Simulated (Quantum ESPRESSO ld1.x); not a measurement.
Species: Nb XXVII. Configuration: [Ne] 3s2 3p3.

Calculated with ld1.x of Quantum ESPRESSO 7.5: scalar-relativistic Kohn-Sham, revPBE, spin-unpolarised, spherical densities, point nucleus.

Energy parts (eV):
total: -91342.1
kinetic: 94416.9
electron-nucleus: -199611.5
Hartree: 16014.4
exchange-correlation: -2161.9

Orbitals (lengths in bohr, moments of r in powers of bohr; <r^-3> diverges for s and p1/2; r(max) is where P^2 peaks):
\begin{tabular}{lrrrrr}
orbital & occ. & eigenvalue (eV) & <r^-3> & <1/r> & r(max) \\ \hline
1s & 2 & -20051.1 & - & 42.41 & 0.023 \\
2s & 2 & -3830.02 & - & 9.646 & 0.133 \\
2p & 6 & -3558.49 & 2399 & 9.369 & 0.105 \\
3s & 2 & -1421.32 & - & 3.791 & 0.364 \\
3p & 3 & -1334.04 & 557.0 & 3.672 & 0.353 \\
\end{tabular}

The highest occupied level is 3p at -1334.0 eV. For comparison, the ionisation energy in NIST's Atomic Spectra Database is 1368 eV (semi-empirical). In exact Kohn-Sham theory the highest level is minus the ionisation energy, but local and semilocal functionals leave it too shallow, through self-interaction and a potential that decays too fast; potentials with the right tail come closer. Summed over all electrons, <r^2> = 1.033 bohr^2, which gives a Langevin (diamagnetic) susceptibility term of -0.818 x 10^-6 cm^3/mol. The density falls to 0.001 e/bohr^3 at r = 1.04 bohr.

Beside tabulated values, note that spin-unpolarised runs miss the spin-polarisation part of the exchange energy of open shells.

Run time: the run behind this needed 0.74 s (wall time) on one thread (processor not recorded).
